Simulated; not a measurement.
The astatine ion At+ inside a hard spherical wall (all orbitals vanish at R), configuration held at [Hg] 6p4 and not refilled when levels cross. Calculated with a radial shooting solver on a logarithmic mesh with Libxc functionals: scalar-relativistic Kohn-Sham, PBEsol, spin-polarised, spherical densities, finite nucleus; open shells are filled with parallel spins first (spin-orbit coupling, left out, can overturn this in heavy ions); Fermi nuclear charge, rms radius 5.5391 fm. Eigenvalues in eV for spin up, with the zero of energy where the potential of the charges vanishes at infinity; a dash marks a level that is unbound or too diffuse for the functional's potential to be trusted. A positive occupied level is held by the wall or, in an anion where self-interaction has pushed it up, behind a barrier. The pressure on the wall is -dE/dV.

\begin{tabular}{lrrrrrrrrr}
R (bohr) & E (hartree) & kinetic (hartree) & e(5p) & e(5d) & e(6s) & e(6p) & e(7s, empty) & e(6d, empty) & pressure (GPa) \\ \hline
free & -22853.6510 & 26087.643 & -125.79 & -48.637 & -28.412 & -15.082 & -5.536 & - & 0 \\
20 & -22853.6510 & 26087.643 & -125.79 & -48.637 & -28.412 & -15.082 & -5.536 & - & < 0.0001 \\
15 & -22853.6510 & 26087.643 & -125.79 & -48.637 & -28.412 & -15.082 & -5.536 & -3.928 & < 0.0001 \\
10 & -22853.6510 & 26087.643 & -125.79 & -48.637 & -28.411 & -15.081 & -5.446 & -3.852 & 0.000377 \\
4 & -22853.2816 & 26089.889 & -121.09 & -44.164 & -24.661 & -10.205 & 17.377 & 8.139 & 93.6 \\
3.5 & -22852.7593 & 26092.500 & -117.46 & -40.776 & -21.296 & -5.415 & 34.102 & 16.901 & 306 \\
3 & -22851.4012 & 26098.692 & -110.92 & -34.733 & -14.056 & 4.830 & 65.911 & 33.890 & 1120 \\
\end{tabular}

Cost: 7 timed runs behind this took 0.3 to 0.33 s of wall time each (median 0.32 s), on one thread (processor not recorded).
